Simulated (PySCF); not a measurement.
**Unknown compound**

Molecular formula: C$_{2}$H$_{9}$FOSi$_{3}$. Simulated spectra:

1H NMR (300 MHz, computed): δ 5.83 (m, 1H), 5.59 (d, 2H), 5.17 (s, 3H), 4.18 (m, 3H).

13C{1H} NMR (computed): δ 185.6 (C), 130.6 (CH).

Level of theory: NMR shieldings at PBE0/pcSseg-1/GIAO, GFN2-xTB geometry, in PySCF 2.14 (one conformer, no solvent model, fast rotation and ring inversion assumed for equivalent nuclei, non-relativistic).

Shifts are taken against calculated references (same method and geometry level): 1H (σ = 31.72 ppm) and 13C (σ = 186.93 ppm) vs TMS.

Propose a structure and justify it.

## Answers


- Rings plus π bonds: 1 (no ring in the answer).
- 2 carbon signals for 2 carbons: no two carbons are equivalent.
- Carbon types of the structure: 1 × C, 1 × CH, leaving 8 H on heteroatoms.
- δC 185.6: fully substituted alkene carbon.
- δC 130.6: alkene CH; as expected for a trigonal carbon in a double bond.
- δH 5.83: hydrogen on an alkene CH; olefinic region.
- δH 5.59: hydrogen on a silicon bonded to C, O.
- δH 5.17: hydrogen on a silicon bonded to O.
- δH 4.18: hydrogen on a silicon bonded to C.

The compound is `F/C([SiH3])=C\[SiH2]O[SiH3]`.

The shifts were computed for this structure.

Splittings by 19F in the carbon and heteronuclear signals aren't shown, as no couplings were computed. Shifts are as computed. Against solution values, carbons near 30 ppm lie about +3 ppm off and those near 130 ppm about +5 ppm. Of 1309 compounds with measured shifts, 239 miss one by over three times the rms of a fit or turn the order of signals round; such compounds aren't used in these exercises. Multiplicities follow the n + 1 count of equivalent neighbours, as no J values were calculated; m marks all less simple cases, F and P coupling included.

Run time: the PBE0/pcSseg-1 NMR shielding run behind this (16 atoms in its input) took 30 s of wall time on one thread of Arm Neoverse V2, with a peak memory of 0.82 GiB. The host was shared with other jobs.
